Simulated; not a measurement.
All-electron atom: Fe19+ in [He] 2s2 2p3. Calculated with a radial shooting solver on a logarithmic mesh with Libxc functionals: non-relativistic Kohn-Sham, MS2 meta-GGA, spin-unpolarised, spherical densities, point nucleus; meta-GGA in the generalised Kohn-Sham scheme.

Unscreened Slater integrals over Kohn-Sham orbitals (hartree).

integral     value
F0(2p,2p)   4.1447
F2(2p,2p)   1.9809
F0(2p,2s)   3.7815
G1(2p,2s)   2.1477
F0(2p,1s)   5.6206
G1(2p,1s)   1.0193
F0(2s,2s)   3.5523
F0(2s,1s)   4.9687
G0(2s,1s)  0.47843
F0(1s,1s)   15.944

Derived for the open shells (J is the average intra-shell exchange parameter used in DFT+U). 2p: J = F2/5 = 0.3962 hartree.

Run time: the run behind this took 0.03 s on one thread (processor not recorded).
